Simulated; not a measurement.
Values are calculated unless marked as measured or tabulated.
Task: Am67+, 28 electrons, occupied as [Ar] 3d10 (the NIST ground configuration). Level of theory: Dirac Kohn-Sham, exchange-only PBE, spin-unpolarised, spherical densities, finite nucleus; Fermi nuclear charge, rms radius 5.9048 fm (a radial shooting solver on a logarithmic mesh with Libxc functionals). Some entries of the table are withheld. Estimate them.

orbital  occ.  eigenvalue (hartree)  r(max) (bohr)
1s1/2       2             -4761.303            (1)
2s1/2       2             -1029.577        0.04616
2p1/2       2             -1001.582            (2)
2p3/2       4             -835.3323            (3)
3s1/2       2                   (4)         0.1292
3p1/2       2             -360.3590            (5)
3p3/2       4             -319.7975            (6)
3d3/2       4             -300.7438            (7)
3d5/2       6             -292.4785            (8)

Result: 
(1) 1s1/2 r(max) (bohr): 0.007663
(2) 2p1/2 r(max) (bohr): 0.03259
(3) 2p3/2 r(max) (bohr): 0.04189
(4) 3s1/2 eigenvalue (hartree): -372.8356
(5) 3p1/2 r(max) (bohr): 0.1191
(6) 3p3/2 r(max) (bohr): 0.1367
(7) 3d3/2 r(max) (bohr): 0.1044
(8) 3d5/2 r(max) (bohr): 0.1091

Cost: the run behind this took 0.07 s (wall time) on one thread (processor not recorded).
